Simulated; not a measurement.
Reactions of `[SiH3][SiH2][InH2]`.

Program: an electronic-structure code. Geometries: PBE0-D4/def2-TZVP. ΔE: electronic, gas phase. CBS: MP2 limit from def2 TZ/QZ plus the TZ coupled-cluster correction, frozen cores. This one scheme is used for every species, atoms too. DFT in def2-TZVPP. B3LYP here is the variant with VWN-RPA as its local correlation; programs differ in this. No spin–orbit coupling; open shells (•) take unrestricted orbitals. Spin–orbit coupling would lower the free atoms: a little for Si; strongly for In. Elements past krypton have def2 core potentials. Bonds to Br, Ge, In, Se are less sure, by a few kJ/mol each and by 10 to 20 or more in all where they break to atoms, as the def2 sets lack core-valence functions. Scalar relativity is left out up to krypton. One conformer a species, not always the lowest.

| reaction | ωB97M-V (kJ/mol) | B3LYP-D4 (kJ/mol) | r2SCAN-D4 (kJ/mol) | B2PLYP (kJ/mol) |
| --- | --- | --- | --- | --- |
| `[SiH3][SiH2][InH2]` + `BC(=C)O` → `BC(=C)[SiH2][SiH3]` + `[OH][InH2]` | -51 | -50 | -44 | -55 |
| `[SiH3][SiH2][InH2]` → `[SiH3][InH2]` + `[SiH2]` | 239 | 244 | 272 | 241 |
| `[SiH3][SiH2][InH2]` + `CCO` → `CC[O][InH2]` + `[SiH3][SiH3]` | 5 | 1 | 3 | -1 |
| `[SiH3][SiH2][InH2]` + NH₃ → `N[SiH2][InH2]` + SiH₄ | -28 | -24 | -16 | -28 |
| `[SiH3][SiH2][InH2]` + `CC(C)(C)N` → `CC(C)(C)[NH][InH2]` + `[SiH3][SiH3]` | 18 | 15 | 19 | 13 |
| `[SiH3][SiH2][InH2]` → 7 H• + In• + 2 Si• | 2539 | 2523 | 2536 | 2481 |
| `[SiH3][SiH2][InH2]` + HBr → `[Br][InH2]` + `[SiH3][SiH3]` | -113 | -113 | -112 | -117 |
| `[SiH3][SiH2][InH2]` + `[OH][Ge][OH]` → `[OH][Ge][O][SiH3]` + `[SiH3][InH2]` | -98 | -95 | -88 | -101 |
| `[SiH3][SiH2][InH2]` + `B[SeH]` → `B[Se][SiH2][SiH3]` + `[InH3]` | -19 | -17 | -15 | -14 |
| `[SiH3][SiH2][InH2]` + `O[SiH2]S` → `O[SiH2]S[SiH2][SiH3]` + `[InH3]` | -23 | -20 | -19 | -15 |

Task: Give the CCSD(T)/CBS values in the same order. (Best estimate.)

Result: the program gave: -62, 249, -1, -21, 9, 2546, -113, -94, -16, -17 kJ/mol.

Largest T1 diagnostic: 0.017, for `[OH][InH2]`.

Wall times of runs on species here (2 to 18 atoms): PBE0-D4/def2-TZVPP single point (23 runs), 0.25 to 15 s each on 2 to 4 threads, plus one NVIDIA H100 GPU for one of the runs; PBE0-D4/def2-TZVP vibrational analysis (20 runs), 0.9 s to 6.5 min each on 2 to 4 threads. They ran on various AMD EPYC, Arm Neoverse and Intel Xeon processors (where recorded). Some hosts and some GPUs were shared with other jobs. The program was a development build.
